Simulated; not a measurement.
Species: C₃H₁₁GaO, net charge 0, singlet state. 
Coordinates optimised at B3LYP-D3(BJ)/def2-TZVP:
```
Ga
C 1 1.9911
H 2 1.0915 1 111.42
H 2 1.0915 3 108.40 1 122.96
H 2 1.0933 3 107.56 4 116.02
C 1 2.0028 2 119.38 3 -39.17
H 6 1.0930 1 112.26 2 164.72
H 6 1.0932 7 108.60 1 124.17
H 6 1.0932 7 106.97 8 114.93
C 1 2.0028 2 119.38 3 160.38
H 10 1.0930 1 112.26 2 -164.72
H 10 1.0932 11 108.60 1 -124.17
H 10 1.0932 11 106.97 12 -114.93
O 1 2.2902 2 99.13 3 60.60
H 14 0.9653 1 107.79 2 122.67
H 14 0.9653 15 106.56 1 -115.48
```
Charge 0, spin multiplicity 1.

Computed values are from the program. Cores are frozen in the correlated levels unless marked. UHF or UKS for open shells. No spin-orbit coupling. The frozen core is the preceding noble-gas configuration, with the filled d and f shells of earlier blocks. Non-relativistic. Basis-set limits of correlation are two-point, X^-3; Hartree-Fock from the larger set. The bracket is a focal-point correction in the basis named.

Problem. What is the dipole moment at CCSD(T)/aug-cc-pVDZ?

Solution. 3.10 D.

Problem. What is the T1 diagnostic at CCSD/cc-pVQZ?

Solution. 0.009.

Problem. What is the atomisation energy De at CCSD(T)/CBS(cc-pVTZ,cc-pVQZ)?

Solution. 5636.2 kJ/mol.

Problem. What is the vertical ionisation energy (to the doublet) at RI-MP2/CBS(aug-cc-pVTZ,aug-cc-pVQZ)+[CCSD(T)-MP2]/aug-cc-pVTZ?

Solution. 9.25 eV.

Problem. What is the total energy at CCSD(T)/CBS(cc-pVTZ,cc-pVQZ)?

Solution. -2119.3332 Eh.
